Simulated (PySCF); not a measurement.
C5H9BF2.
Numbering: `[F:1][B:2]([F:3])[CH2:4][CH2:5][CH:6]1[CH2:7][CH2:8]1`

NICS = −σ at a ghost point: NICS(0) at the centroid of the ring atoms, NICS(1) 1 Å to either side along the normal of their mean plane, zz for the tensor component along that normal. Level: GIAO KT2/pcSseg-1 (PySCF, non-relativistic, gas phase) on the PBE0-D3(BJ)/def2-SVP geometry, one conformer.

Ring bond lengths (Å): C6–C7 1.501, C7–C8 1.502, C8–C6 1.498.

Question: Give the NICS values of each ring in ppm.

Answer: 
```tsv
ring	type	NICS(0)	NICS(1), two faces	NICS(1)zz, two faces	rms pucker (Å)	centre to ring atoms, mean (Å)
C6–C7–C8	3-membered carbocycle; formal bonds all single	-41.9	-8.3 / -8.3	-22.8 / -20.2	0.00	0.87
```

Question: What can be read from them?

Answer: 
- C6–C7–C8: mean NICS(1)zz -21.5 ppm, shielded. C6, C7, C8 have four or more neighbours; no verdict on aromaticity is drawn. NICS(0) lies 34 ppm below the mean NICS(1).

Question: Give the inner angles of the rings.

Answer: 
- C6–C7–C8: C6 60.1°, C7 59.8°, C8 60.1°; sum 180.0° against 180° for a flat convex ring.

Question: How do the values depend on the level or the medium?

Answer: 
```json
{"level": "KT2/pcSseg-1, gas", "NICS(0), C6–C7–C8": "-41.9", "mean NICS(1)zz, C6–C7–C8": "-21.5"}
{"level": "PBE0/pcSseg-1, gas", "NICS(0), C6–C7–C8": "-43.5", "mean NICS(1)zz, C6–C7–C8": "-22.4"}
{"level": "PBE0/pcSseg-1, IEF-PCM cyclohexane", "NICS(0), C6–C7–C8": "-43.6", "mean NICS(1)zz, C6–C7–C8": "-22.5"}
{"level": "PBE0/pcSseg-1, IEF-PCM methanol", "NICS(0), C6–C7–C8": "-43.8", "mean NICS(1)zz, C6–C7–C8": "-22.6"}
```

The geometry is the same throughout; the continuum's cavity takes Bondi-type radii × 1.2.

Conformer computed: `[F:1][B:2]([F:3])[CH2:4][CH2:5][CH:6]1[CH2:7][CH2:8]1`: F1–B2–C4–C5 -3°, B2–C4–C5–C6 -179°, C4–C5–C6–C7 82°.

Wall-clock times with 17 atoms in the input: PBE0/pcSseg-1 NMR shielding (3 runs), 18 to 21 s each; KT2/pcSseg-1 NMR shielding, 26 s. They ran on one thread of Arm Neoverse V2. Each time covers all that its run computed. The machines were shared with other jobs.
